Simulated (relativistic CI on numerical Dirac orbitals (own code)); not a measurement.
## What each ingredient does to the levels of Lv41+

Base calculation: Dirac-Coulomb-Breit CI, KLI orbitals optimised for each configuration, model QED, unscaled Slater integrals.

CI space (outside the closed core [Kr] 4d10): 4f¹⁴5s²5p⁶5d⁷, 4f¹⁴5s²5p⁶5d⁶5f, 4f¹⁴5s²5p⁵5d⁸, 4f¹⁴5s²5p⁶5d⁶5g, 4f¹⁴5s²5p⁶5d⁶6s, 4f¹⁴5s²5p⁵5d⁷5f, 4f¹⁴5s5p⁶5d⁸, 4f¹⁴5s²5p⁶5d⁵5f6s, 4f¹⁴5s²5p⁶5d⁶6p, 4f¹⁴5s²5p⁵5d⁷5g, 4f¹⁴5s5p⁶5d⁷5f, 4f¹⁴5s²5p⁶5d⁵6s6p, 4f¹⁴5s²5p⁵5d⁷6s, 4f¹³5s²5p⁶5d⁸, 4f¹⁴5s²5p⁶5d⁵6s², 4f¹⁴5s²5p⁶5d⁴5f6s², 4f¹⁴5s²5p⁶5d⁴5g6s², 4f¹⁴5s²5p⁵5d⁵5f6s², 4f¹⁴5p⁶5d⁹, 4f¹⁴5p⁵5d¹⁰, 4f¹⁴5p⁵5d⁹5f. Double excitations out of closed p, d and f shells are left out; levels of such configurations are missing from the list, as are those of other unlisted configurations, and high levels can miss mixing partners. These lack a partner that the ground configuration has and come out too high: 4f¹⁴5s²5p⁵5d⁷5g, 4f¹⁴5s²5p⁵5d⁷6s, 4f¹³5s²5p⁶5d⁸.

Variants: (1) configuration mixing switched off; (2) QED terms removed. Shifts of the energy above 4f¹⁴5s²5p⁶5d⁷ ⁴F9/2, in cm⁻¹, for the lowest level and the first level of each name with at least 55 % of one term (blank where a level changes its place among those of its configuration and J or its character, or is not in the variant):

```csv
Level,Base,Δ(1),Δ(2)
4f¹⁴5s²5p⁶5d⁷ ⁴F9/2,0,0,0
4f¹⁴5s²5p⁶5d⁷ ⁴F7/2,375553,-2618,-625
4f¹⁴5s²5p⁶5d⁷ ⁴P5/2,409101,-1184,-627
4f¹⁴5s²5p⁶5d⁷ ²H11/2,419518,+719,-621
4f¹⁴5s²5p⁶5d⁷ ²F7/2,440271,-157,-626
4f¹⁴5s²5p⁶5d⁷ ²F5/2,448292,+29,-621
4f¹⁴5s²5p⁶5d⁷ ²D3/2,507972,-4376,-630
4f¹⁴5s²5p⁶5d⁷ ⁴F5/2,773044,-5462,-1246
4f¹⁴5s²5p⁵5d⁸ ⁴G°11/2,1854318,+1096,+3945
```

At this charge energies of transitions that change n are usually good to better than 1 %, and those within a shell (Δn = 0) to a few per cent.

Ionisation energy from the two ground configurations alone: base 1558.58 eV.

LS names give the leading component of a level, which can be under half, so a name can repeat, a term be missing and a line seem to break the LS rules.

Run times: 3 timed runs behind this took 13 to 14 s of wall time each, on one thread of Intel Xeon Platinum 8259CL (Skylake/Cascade Lake). The hosts were shared, so the times are rough.
